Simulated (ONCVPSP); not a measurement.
## Building the ONCV potential for Pd (PBE, fully relativistic).

Input for ONCVPSP 4.0.1:

```
# ATOM AND REFERENCE CONFIGURATION
# atsym  z   nc   nv     iexc    psfile
  Pd 46.00    7    2        4      upf
#
#   n    l    f
    1    0    2.00
    2    0    2.00
    2    1    6.00
    3    0    2.00
    3    1    6.00
    3    2   10.00
    4    0    2.00
    4    1    6.00
    4    2    8.00
#
# PSEUDOPOTENTIAL AND OPTIMIZATION
# lmax
    2
#
#   l,   rc,      ep,       ncon, nbas, qcut
    0    1.75    0.32    3    6    4.50
    1    1.75    0.00    5    8    9.90
    2    1.75    0.00    3    8    9.70
#
# LOCAL POTENTIAL
# lloc, lpopt,  rc(5),   dvloc0
    2    5    1.75    0.00
#
# VANDERBILT-KLEINMAN-BYLANDER PROJECTORs
# l, nproj, debl
    0    1    1.10
    1    1    2.40
    2    0    2.70
#
# MODEL CORE CHARGE
# icmod, fcfact, rcfact
    0    0.00    0.00
#
# LOG DERIVATIVE ANALYSIS
# epsh1, epsh2, depsh
   -4.00    5.00    0.02
#
# OUTPUT GRID
# rlmax, drl
    6.00    0.01
#
# TEST CONFIGURATIONS
# ncnf
    4
# nvcnf
#   n    l    f
    2
    4    1    6.00
    4    2   10.00
#
    2
    4    1    6.00
    4    2    9.00
#
    2
    4    1    6.00
    4    2    7.00
#
    3
    4    1    6.00
    4    2    8.00
    5    0    1.00
#
```

Command:

```bash
oncvpspr.x < Pd.dat > Pd.out
```

Output (shortened: citation, most of the input echo, consistency checks and plot data are left out):

```
ONCVPSP  (Optimized Norm-Conservinng Vanderbilt PSeudopotential)
relativistic version 4.0.1

#   n    l    f        energy (Ha)
    1    0    2.00    -8.8852903D+02
    2    0    2.00    -1.3049519D+02
    2    1    6.00    -1.1524817D+02    -1.2110598D+02
    3    0    2.00    -2.4294691D+01
    3    1    6.00    -1.9568752D+01    -2.0589828D+01
    3    2   10.00    -1.2807857D+01    -1.3011448D+01
    4    0    2.00    -4.0579645D+00
    4    1    6.00    -2.7435564D+00    -2.9092240D+00
    4    2    8.00    -9.9633243D-01    -1.0156901D+00

Reference configufation results
  iterations    23
  all-electron total energy (Ha)   -5.04584065D+03

Begin loop to  construct optimized pseudo wave functions
and semi-local pseudopoentials for all angular momenta

WARNING wellstate: moderately localized bound state found for n= 5 l=  0
WARNING scattering state with energy  0.05000000
WARNING will be used for the first projector

   Wellstate for l =  0  n =  6 kap= -1
     eigenvalue =   0.0500
     asymptotic potential =   0.5500
     half-point radius =  4.2193

Calculating optimized projector #   1

 for l=   0

    Fraction of norm inside rc  0.082879
    Optimizing pswf for qcut=   4.50 a_B^-1,  ecut=  10.13 Ha
    Residual kinetic energy error=  2.73D-05 Ha
 ERROR pspot:  first pseudo wave function has node,          program will stop
 ERROR pspot: try changing psp parameters for this l
```

The run stopped because the optimised pseudo-wave of the first projector has a node, so the radial equation cannot be inverted for a potential.

The run took about 0.25 s on one core of a shared server CPU.
